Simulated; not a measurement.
```yaml
crystal:
  periodic: [false, false, false]
  atoms:
    - {symbol: C, position_ang: [-0.186559, 1.237508, -0.813454]}
    - {symbol: Si, position_ang: [0.083214, -0.535346, -0.690386]}
    - {symbol: Ga, position_ang: [0.179550, -1.220232, 1.513649]}
    - {symbol: Br, position_ang: [-0.063511, 0.440365, 2.974916]}
    - {symbol: H, position_ang: [0.587968, 1.761601, -0.340349]}
    - {symbol: H, position_ang: [-0.229148, 1.538824, -1.816811]}
    - {symbol: H, position_ang: [-1.085100, 1.506816, -0.345971]}
    - {symbol: H, position_ang: [-0.966756, -1.262385, -1.338205]}
    - {symbol: H, position_ang: [1.307875, -0.915307, -1.328188]}
    - {symbol: H, position_ang: [0.372457, -2.551852, 2.184810]}
basis:
  gaussian: {orbitals: cc-pVTZ, nuclear_model: gaussian}
total_charge: -1
magnetization: {spin_polarized: true, initial_magnetization: 1}
hamiltonian: {xc: {name: wB97M-V}, dispersion: d4}
accuracy: high
output: {forces: true}
```

```sh
$ dft run in.yaml --threads 4 --pin off --events-out ev --progress --plain --max-ram 10444MiB
```

**Question.** How does the program answer? (Best estimate.)

**Answer.** The program gave: The program refused the input.
```
Error: invalid value for `hamiltonian.dispersion`: no damping is tabulated for this functional; type it, or the functional that lends it
```
